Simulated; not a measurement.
Sg+, 105 electrons, occupied as [Rn] 5f14 6d3 7s2 (the NIST ground configuration). Method: non-relativistic Kohn-Sham, Slater X-alpha with alpha = 0.925, spin-polarised, spherical densities, point nucleus; open shells are filled with parallel spins first (spin-orbit coupling, left out, can overturn this in heavy ions); relativity is left out, which matters for an element this heavy; computed with a radial shooting solver on a logarithmic mesh with Libxc functionals.

Unscreened Slater integrals over Kohn-Sham orbitals (cm^-1). They are taken over the spin-up orbitals.

\begin{tabular}{lr}
integral & value \\ \hline
F0(7s,7s) & 62240 \\
F0(7s,6d) & 73042 \\
G2(7s,6d) & 15190 \\
F0(7s,6p) & 76352 \\
G1(7s,6p) & 5544.4 \\
F0(7s,5f) & 80438 \\
G3(7s,5f) & 2857.5 \\
F0(6d,6d) & 103290 \\
F2(6d,6d) & 55351 \\
F4(6d,6d) & 37104 \\
F0(6d,6p) & 116130 \\
F2(6d,6p) & 59355 \\
G1(6d,6p) & 70929 \\
G3(6d,6p) & 44482 \\
F0(6d,5f) & 129380 \\
F2(6d,5f) & 37020 \\
F4(6d,5f) & 18104 \\
G1(6d,5f) & 12530 \\
G3(6d,5f) & 11230 \\
G5(6d,5f) & 9030.5 \\
F0(6p,6p) & 136860 \\
F2(6p,6p) & 75330 \\
F0(6p,5f) & 163380 \\
F2(6p,5f) & 60638 \\
G2(6p,5f) & 25769 \\
G4(6p,5f) & 20990 \\
F0(5f,5f) & 247980 \\
F2(5f,5f) & 126040 \\
F4(5f,5f) & 83735 \\
F6(5f,5f) & 62095 \\
\end{tabular}

Derived for the open shells (J is the average intra-shell exchange parameter used in DFT+U). 6d: Racah B = F2/49 - 5 F4/441 = 708.9 cm^-1, C = 35 F4/441 = 2945 cm^-1, C/B = 4.15, F4/F2 = 0.670, J = (F2 + F4)/14 = 6604 cm^-1.

Cost: the run behind this took 0.29 s of wall time on one thread (processor not recorded).
